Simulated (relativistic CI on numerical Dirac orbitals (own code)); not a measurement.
Bh XVII: q coefficients and field-shift factors

Calculated at this level of theory: Dirac-Coulomb-Breit CI, separate exchange-only KLI orbitals for each configuration, derivatives by finite differences, unscaled Slater integrals, QED left out (own radial code, finite nucleus).

CI space (outside the closed core [Xe] 4f14 5d10 6p6): 5f5 6s2, 5f4 6s2 7s, 5f3 6s2 7s2, 5f4 6s 7s2, 5f5 7s2. Levels of other configurations are missing.

With x = (α/α₀)² − 1 an excitation energy changes as ω = ω₀ + qx; K = 2q/ω₀ is the relative enhancement. Terms are leading LS components, so labels can repeat. The field-shift factor is F = δν/δ⟨r²⟩ for the transition from the lowest level.

Lowest level 5f5 6s2 4G°_5/2.

```tsv
Level	ω₀ (cm⁻¹)	q (cm⁻¹)	K	F (GHz/fm²)
5f5 6s2 6H°_7/2	26910.8	34470	2.56	16
5f5 6s2 6H°_5/2	32670.0	31200	1.91	15.7
5f5 6s2 6F°_3/2	35209.1	32330	1.84	16.5
5f5 6s2 6F°_1/2	39561.2	36400	1.84	18.5
5f5 6s2 6H°_9/2	42507.5	43560	2.05	21.5
5f5 6s2 2L°_15/2	47600.7	29890	1.26	17.6
5f5 6s2 6H°_11/2	49702.4	40120	1.61	21.4
5f5 6s2 6F°_7/2	51285.8	45500	1.77	23.4
5f5 6s2 4I°_13/2	53124.5	37110	1.4	20.9
5f5 6s2 6F°_9/2	60978.9	44570	1.46	24.6
5f5 6s2 6F°_5/2	67147.7	51150	1.52	27.8
5f5 6s2 4G°_11/2	70142.0	50020	1.43	27.8
5f5 6s2 4I°_9/2	72815.9	57830	1.59	31
5f5 6s2 6H°_5/2	72923.9	56170	1.54	30.4
5f5 6s2 4F°_3/2	75074.4	64420	1.72	33.6
5f5 6s2 4M°_15/2	75345.6	67040	1.78	34.6
5f5 6s2 4K°_11/2	76547.2	62080	1.62	33
5f5 6s2 6H°_13/2	77748.0	67650	1.74	35.1
5f5 6s2 6P°_3/2	79541.0	40830	1.03	26
5f5 6s2 2P°_1/2	80549.6	58260	1.45	32.3
5f5 6s2 4H°_7/2	83289.0	59870	1.44	33.3
5f5 6s2 4M°_17/2	83447.6	63550	1.52	34.6
5f5 6s2 4G°_7/2	86480.7	59340	1.37	33.6
```

At this charge energies of transitions that change n are usually good to better than 1 %, and those within a shell (Δn = 0) to a few per cent. Terms inside the open d or f shell come out 10 to 20 % too wide with unscaled integrals.
